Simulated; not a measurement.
Calculated with an electronic-structure code (gas phase, PBE0-D4/def2-TZVP geometries, no zero-point term in ΔE). CCSD(T)/CBS is the MP2 limit (def2-TZVPP, def2-QZVPP) plus CCSD(T) − MP2 in def2-TZVPP, frozen cores. Functionals use def2-TZVPP. For Ge, Se outer-core shells are correlated without core-valence functions, which leaves a few kJ/mol of doubt a bond. Scalar relativity is left out up to krypton. Each species was taken in one conformer, which may not be the lowest.

Reaction (formal exchange of groups at the Se–C bond): `[SeH]C1=NCO1` + `[Cl][GeH2][Cl]` → `[Cl][GeH]([Cl])[SeH]` + `C1=NCO1`

```json
{"level": "PBE0", "ΔE (kcal/mol)": "-21.6"}
{"level": "SCS-MP2/def2-TZVPP", "ΔE (kcal/mol)": "-21.3"}
```

Problem. What does CCSD(T)/CBS give? (An estimate is asked.)

Solution. The program gave: -22.5 kcal/mol. The listed levels differ from it by 0.9, 1.2 kcal/mol.

Largest T1 diagnostic among the species: 0.015.

From PBE to PBE0 (25 % exact exchange), in def2-TZVPP and without D4, ΔE moves by −0.9 kcal/mol. In def2-TZVPP, CCSD(T) changes the Hartree–Fock value by +1.6 kcal/mol (the triples alone add +0.3 kcal/mol) and MP2 changes it by +1.5 kcal/mol.

CCSD(T)/CBS has its own doubt, a few kJ/mol and more with outer-core shells, so smaller differences from it don't rank the levels.

Wall times of runs on species here (5 to 8 atoms): PBE0-D4/def2-TZVPP single point (4 runs), 1.8 to 3.7 s each; CCSD(T)/def2-TZVPP single point (4 runs), 11 s to 2.2 min each. They ran on 2 to 4 threads of Arm Neoverse V1 (where recorded). Some hosts were shared with other jobs. The program was a development build.
